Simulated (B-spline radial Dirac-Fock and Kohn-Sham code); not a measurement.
# At⁶⁸⁺: eigenvalues, ΔSCF and the reference

System: At⁶⁸⁺, [Ne] 3s2 3p5.

The density-functional columns are spherical, spin-unpolarised Dirac-Kohn-Sham results without Breit or QED terms: −ε is minus the orbital energy of the initial state and ΔSCF the difference of two total energies. The reference in the last column comes from multi-electron Dirac-Fock with separately optimised hole states, Breit and Lamb-shift corrections added in first order. All numbers are from an atomic code on a B-spline grid, in eV; a selection of levels is shown. The Kohn-Sham columns are given as differences from the reference. For the 1s level of heavy atoms much of the gap between ΔSCF and the reference is the Breit and QED part, -560.0 eV here; for other levels the error of the functional can be larger.

| level | LDA −ε − DF | LDA ΔSCF − DF | Dirac-Fock |
| --- | --- | --- | --- |
| K (1s) | -186.7 | +553.3 | 101515.9 |
| L1 (2s) | -202.6 | -21.7 | 23065.7 |
| L2 (2p1/2) | -138.1 | +84.8 | 22411.6 |
| M1 (3s) | -83.8 | -8.9 | 9125.8 |
| M2,3 (3p) | -57.9 | +17.7 | 8410.8 |

Values without a named source are computed, but for edge energies of neutral atoms, which are taken from tables.
